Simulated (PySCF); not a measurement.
**Computed vibrations of Sm(OCH3)2**

Sm(OCH3)2 (singlet in the valence; each metal's 4f electrons, 6 of them, lie in its core potential, out of spins and levels). PySCF 2.14.0, RKS B3LYP, Sm lcecp-0-SVP with ECP52, O def2-SVP, C def2-SVP, H def2-SVP; non-relativistic Hamiltonian with scalar-relativistic core potentials where named; density fitting; no spin-orbit coupling. Central differences of gradients.

```xyz
11

Sm    0.0000    0.0000    0.0000
O     0.0000    0.0000    2.2318
C     0.0000    0.0000    3.6119
H    -0.9970    0.2416    4.0476
H     0.2892   -0.9842    4.0476
H     0.7078    0.7426    4.0476
O     0.0000    0.0000   -2.2318
C     0.0000    0.0000   -3.6119
H    -0.9970   -0.2416   -4.0476
H     0.2892    0.9842   -4.0476
H     0.7077   -0.7426   -4.0476
```

Run from Python with OMP_NUM_THREADS=2. Where DIIS fails, smearing, a level shift and second-order steps follow.
It took 72 s on 2 threads of Arm Neoverse V2, with other jobs on the host.

Q: What are the harmonic wavenumbers and infrared intensities?

A: Modes are labelled in D3; negative numbers are unstable modes, those under 60 cm⁻¹ near the noise; a finer grid moves soft modes by up to 10 cm⁻¹.
| cm⁻¹ | km/mol | symmetry |
| --- | --- | --- |
| -43 | – | a1 |
| -42 | – | e |
| -42 | – | e |
| 166 | 0.1 | e |
| 166 | 0.1 | e |
| 169 | 70.2 | e |
| 169 | 70.2 | e |
| 354 | 0.0 | a1 |
| 362 | 183.1 | a2 |
| 1171 | 856.0 | a2 |
| 1183 | 2.0 | e |
| 1183 | 2.0 | e |
| 1184 | 0.0 | e |
| 1184 | 0.0 | e |
| 1194 | 0.0 | a1 |
| 1468 | 0.1 | e |
| 1468 | 0.1 | e |
| 1468 | 0.0 | e |
| 1468 | 0.0 | e |
| 1479 | 185.0 | a2 |
| 1484 | 0.0 | a1 |
| 2891 | 577.7 | a2 |
| 2895 | 0.0 | a1 |
| 2932 | 3.8 | e |
| 2932 | 3.8 | e |
| 2933 | 223.5 | e |
| 2933 | 223.5 | e |

Q: Is this a minimum?

A: Probably not: 3 unstable, though so soft as to be near the noise; the lowest moves the atoms so:
```
Sm   0.00  0.00  0.00
O    0.00  0.00  0.00
C    0.00  0.00  0.00
H   -0.10 -0.40  0.00
H    0.39  0.12  0.00
H   -0.30  0.28  0.00
O    0.00  0.00  0.00
C    0.00  0.00  0.00
H   -0.10  0.40  0.00
H    0.39 -0.12  0.00
H   -0.30 -0.28  0.00
```

An lcecp potential fixes the number of 4f electrons, so in runs with it no electron can move into or out of that shell.
